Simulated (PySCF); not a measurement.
# Po⁺ (polonium, charge +1) across methods

[Xe] 4f14 5d10 6s1 6p4, high-spin 4P determinant (an excited configuration). All numbers are calculated (PySCF 2.14, a scalar-relativistic core potential, in aug-cc-pwCVTZ-PP with ECP60MDF (8s7p6d4f1g, 96 functions)).

```tsv
method	E (hartree)	mean ε 6s α (eV)	mean ε 6p α (eV)	mean ε 6p β (eV)	Σ⟨r²⟩ (bohr²)	⟨S²⟩
UHF	-236.03789	-34.350	-18.864	-14.346	58.32	3.769
TPSS	-236.9748	-26.867	-14.629	-12.652	57.50	3.755
PBE0	-237.0548	-28.877	-15.795	-13.402	57.46	3.756
PW91	-237.1554	-26.803	-14.596	-12.745	57.49	3.754
M06-L	-237.1708	-26.638	-14.253	-12.501	57.72	3.754
r2SCAN	-237.1627	-27.678	-15.044	-12.695	57.36	3.761
LDA	-236.7248	-26.964	-14.647	-12.909	57.52	3.753
PBE	-237.0674	-26.740	-14.545	-12.682	57.52	3.754
```

Problem. Estimate the same row for BHandHLYP.

Solution. E (hartree) = -236.9479; mean ε 6s α (eV) = -30.680; mean ε 6p α (eV) = -16.737; mean ε 6p β (eV) = -14.080; Σ⟨r²⟩ (bohr²) = 57.70; ⟨S²⟩ = 3.756.

Energies and moments cover only the electrons outside the core potential. Spin-orbit coupling is strong in this species (close to jj coupling), so the high-spin LS determinant is a model state, not a physical level.
